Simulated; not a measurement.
Results of a calculation; reference values are marked as such.
Au3+, 76 electrons, occupied as [Xe] 4f14 5d8 (the NIST ground configuration). Code: a radial shooting solver on a logarithmic mesh with Libxc functionals. Model: scalar-relativistic Kohn-Sham, XLYP, spin-polarised, spherical densities, point nucleus; open shells are filled with parallel spins first (spin-orbit coupling, left out, can overturn this in heavy ions).

Radial electron density D(r) = 4 pi r^2 rho(r):

```
   r/bohr * D(r) (the largest magnitude, 148, reaches the edge; | marks zero)
 0.001151 |    *
 0.001339 |     *
 0.001547 |      *
 0.001801 |        *
  0.00208 |          *
 0.002421 |            *
 0.002819 |               *
 0.003255 |                  *
  0.00379 |                     *
 0.004377 |                        *
 0.005095 |                            *
 0.005884 |                               *
  0.00685 |                                  *
 0.007911 |                                     *
  0.00921 |                                       *
  0.01072 |                                        *
  0.01238 |                                        *
  0.01441 |                                       *
  0.01665 |                                     *
  0.01938 |                                    *
  0.02238 |                                   *
  0.02606 |                                    *
  0.03009 |                                        *
  0.03503 |                                             *
  0.04078 |                                                  *
   0.0471 |                                                     *
  0.05483 |                                                      *
  0.06332 |                                                   *
  0.07372 |                                              *
  0.08514 |                                           *
  0.09911 |                                          *
   0.1145 |                                             *
   0.1333 |                                                 *
   0.1551 |                                                  *
   0.1792 |                                            *
   0.2086 |                                   *
   0.2409 |                            *
   0.2804 |                           *
   0.3238 |                              *
    0.377 |                                *
   0.4354 |                              *
   0.5069 |                       *
   0.5901 |               *
   0.6815 |           *
   0.7933 |        *
   0.9162 |       *
    1.067 |      *
    1.232 |    *
    1.434 |   *
    1.656 | *
    1.928 |*
    2.245 |*
    2.592 *
    3.018 *
    3.485 *
    4.057 *
    4.686 *
    5.455 *
```

D(r) has 4 maxima, at r = 0.0112, 0.0518, 0.144, 0.374 bohr, and minima at 0.0217, 0.0930, 0.265 bohr, inside which lie 1.88, 11.00, 29.94 electrons.

The calculation behind this needed 0.28 s on one thread (processor not recorded).
